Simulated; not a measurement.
Nudged elastic band run: Si16F, charge -1

The input (input.yaml):

```yaml
crystal:
  lattice:
    - [0.0, 5.43, 5.43]
    - [5.43, 0.0, 5.43]
    - [5.43, 5.43, 0.0]
  atoms:
    - { symbol: Si, position: [0.00069213, 0.00028692, -0.00070778] }
    - { symbol: Si, position: [0.12678496, 0.12639428, 0.12546689] }
    - { symbol: Si, position: [0.00131715, 0.00110177, 0.49858256] }
    - { symbol: Si, position: [0.12679502, 0.12640662, 0.62091263] }
    - { symbol: Si, position: [0.00123352, 0.49952502, 0.0002471] }
    - { symbol: Si, position: [0.12677799, 0.62191985, 0.12544713] }
    - { symbol: Si, position: [0.00125829, 0.49952931, 0.49858131] }
    - { symbol: Si, position: [0.12503485, 0.6254248, 0.62457939] }
    - { symbol: Si, position: [0.49993206, 0.00091428, 0.00013704] }
    - { symbol: Si, position: [0.62233476, 0.12638052, 0.1254367] }
    - { symbol: Si, position: [0.49993371, 0.00094019, 0.49859983] }
    - { symbol: Si, position: [0.62559381, 0.12514837, 0.62443566] }
    - { symbol: Si, position: [0.49994563, 0.49956107, 6.317e-05] }
    - { symbol: Si, position: [0.6254916, 0.62518467, 0.1246155] }
    - { symbol: Si, position: [0.50014259, 0.50021324, 0.49967066] }
    - { symbol: Si, position: [0.62551898, 0.62521313, 0.62434675] }
    - { symbol: F, position: [0.75099634, 0.75031187, 0.74910056] }
total_charge: -1
basis:
  ecutwfc: 420.0
kpoints:
  mp_grid: { grid: [2, 2, 2] }
hamiltonian:
  xc: lda
  pseudopotentials: { kind: paw, paw: { folder: soft_1 } }
scf:
  occupations: { method: fermi_dirac, width: 0.05 }
  lower_state_search: "off"
neb:
  images: 3
  f_tol: 0.05
  initial_path: idpp
  max_iterations: 80
  optimiser: lbfgs
  spring: 1.0
  final_atoms:
    - { symbol: Si, position: [-0.000437, -4.196e-05, -4.773e-05] }
    - { symbol: Si, position: [0.12483009, 0.12519655, 0.12518512] }
    - { symbol: Si, position: [-0.00092138, 0.00288365, 0.49843126] }
    - { symbol: Si, position: [0.12400618, 0.1253966, 0.62410723] }
    - { symbol: Si, position: [-0.00092082, 0.498444, 0.00286973] }
    - { symbol: Si, position: [0.12401542, 0.62411409, 0.12538277] }
    - { symbol: Si, position: [-0.00099079, 0.49837489, 0.49836267] }
    - { symbol: Si, position: [0.12519332, 0.62453282, 0.62452034] }
    - { symbol: Si, position: [0.50072191, 0.00042049, 0.00041487] }
    - { symbol: Si, position: [0.62457714, 0.12589094, 0.12591762] }
    - { symbol: Si, position: [0.49963418, -0.00067492, 0.5011431] }
    - { symbol: Si, position: [0.62591007, 0.12531448, 0.62446119] }
    - { symbol: Si, position: [0.49964666, 0.50111143, -0.00066822] }
    - { symbol: Si, position: [0.62590771, 0.624468, 0.1253007] }
    - { symbol: Si, position: [0.50362204, 0.49840996, 0.49839776] }
    - { symbol: Si, position: [0.62610675, 0.62364428, 0.6236466] }
    - { symbol: F, position: [0.37577865, 0.87323772, 0.87318846] }
  order_check: true
```

Command:

```bash
$ dft run input.yaml --threads 1 --pin off --max-ram 3072MiB --backend cpu --events-out ev --progress --plain --runs-dir out
```

Output, in part (warnings, iteration lines):

```
NEB end point (image 4): max|allowed force component| = 2.393e-2 eV/Å (the criterion of neb.relax_end_points is 1.000e-2)
NEB iter   1: max|band force component| = 9.001e-1 eV/Å  barrier→ = 0.8921 eV  barrier← = 0.8917 eV  Δτ_max = 0.0129 Å  (55 SCF iters)
NEB iter   2: max|band force component| = 6.989e-1 eV/Å  barrier→ = 0.8401 eV  barrier← = 0.8397 eV  Δτ_max = 0.0534 Å  (18 SCF iters)
NEB iter   3: max|band force component| = 2.784e-1 eV/Å  barrier→ = 0.7310 eV  barrier← = 0.7306 eV  CI = image 2  Δτ_max = 0.0051 Å  (21 SCF iters)
NEB iter   4: max|band force component| = 2.629e-1 eV/Å  barrier→ = 0.7280 eV  barrier← = 0.7276 eV  CI = image 2  Δτ_max = 0.0635 Å  (17 SCF iters)
NEB iter   5: max|band force component| = 1.009e-1 eV/Å  barrier→ = 0.7114 eV  barrier← = 0.7110 eV  CI = image 2  Δτ_max = 0.0388 Å  (21 SCF iters)
NEB iter   6: max|band force component| = 5.750e-2 eV/Å  barrier→ = 0.7080 eV  barrier← = 0.7076 eV  CI = image 2  Δτ_max = 0.0170 Å  (21 SCF iters)
NEB iter   7: max|band force component| = 1.072e-1 eV/Å  barrier→ = 0.7082 eV  barrier← = 0.7078 eV  CI = image 2  Δτ_max = 0.0016 Å  (19 SCF iters)
NEB iter   8: max|band force component| = 7.646e-2 eV/Å  barrier→ = 0.7078 eV  barrier← = 0.7074 eV  CI = image 2  Δτ_max = 0.0043 Å  (12 SCF iters)
NEB iter   9: max|band force component| = 2.084e-2 eV/Å  barrier→ = 0.7074 eV  barrier← = 0.7070 eV  CI = image 2  CI's point: of a kind that is not told: the force calls were inconclusive, a negative curvature could not be distinguished from the path's own, the only one lies far off the path, or fixed occupations may fill a level only in part  Δτ_max = 0.0000 Å  (244 SCF iters)
```

The run converged. By the program's own check the climbing image is of a kind that is not told: the force calls were inconclusive, a negative curvature could not be distinguished from the path's own, the only one lies far off the path, or fixed occupations may fill a level only in part (lowest curvatures found: -3.22 and 0.94 eV/Å²). Limits of this set-up: coarse k mesh, PAW files made for another functional, charged cell in a uniform background, uncorrected.

Final band:

```tsv
image	path coordinate (Å)	energy (eV)
0	0.00	0.00
1	0.58	0.31
2	1.16	0.71
3	1.74	0.32
4	2.31	0.00
```

Time of the run: 5 min on 1 thread of Arm Neoverse V2, with other jobs on the host, peak memory 0.71 GiB.
